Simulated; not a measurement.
Values are calculated unless marked as measured or tabulated.
Sr VII, 32 electrons, occupied as [Ar] 3d(3/2: 4, 5/2: 5) 4s2 4p(1/2: 2, 3/2: 1) (not the ground configuration). Code: a radial shooting solver on a logarithmic mesh with Libxc functionals. Model: Dirac Kohn-Sham, relativistic LDA (MacDonald-Vosko exchange, VWN5 correlation), spin-unpolarised, spherical densities, finite nucleus; Fermi nuclear charge, rms radius 4.224 fm.

Normalised radial functions P(r) = r R(r) (large component), r in bohr:

r	3p1/2	3p3/2	4p1/2
0.00323	0.0105	0.0065	0.0043
0.004173	0.0157	0.0107	0.0064
0.00539	0.0239	0.0173	0.0098
0.006963	0.0363	0.0279	0.0149
0.008995	0.0554	0.0445	0.0227
0.01171	0.0853	0.0713	0.0349
0.01513	0.1285	0.1109	0.0525
0.01954	0.1910	0.1694	0.0780
0.02525	0.2780	0.2523	0.1135
0.03261	0.3931	0.3638	0.1603
0.04212	0.5339	0.5028	0.2173
0.05441	0.6855	0.6564	0.2780
0.07029	0.8137	0.7922	0.3278
0.0908	0.8596	0.8531	0.3415
0.1173	0.7475	0.7628	0.2871
0.1515	0.4135	0.4535	0.1390
0.1957	-0.1417	-0.0824	-0.0974
0.2528	-0.8037	-0.7405	-0.3598
0.3266	-1.3516	-1.3048	-0.5278
0.4218	-1.5636	-1.5480	-0.4726
0.5449	-1.3723	-1.3869	-0.1456
0.7096	-0.9077	-0.9370	0.3733
0.9166	-0.4520	-0.4772	0.8265
1.184	-0.1596	-0.1730	1.0072
1.529	-0.0369	-0.0413	0.8495
1.976	-0.0050	-0.0058	0.5023
2.552	-0.0003	-0.0004	0.1981
3.297	0.0000	0.0000	0.0478
4.258	0.0000	0.0000	0.0063

3p1/2: eigenvalue -364.87 eV, 1 radial node at r = 0.185 bohr, <r> = 0.486 bohr, 90 % of the charge inside 0.737 bohr. 3p3/2: eigenvalue -354.11 eV, 1 radial node at r = 0.189 bohr, <r> = 0.496 bohr, 90 % of the charge inside 0.751 bohr. 4p1/2: eigenvalue -100.79 eV, 2 radial nodes at r = 0.178, 0.590 bohr, <r> = 1.31 bohr, 90 % of the charge inside 1.90 bohr.

Timing: the calculation behind this took 0.11 s on one thread (processor not recorded).
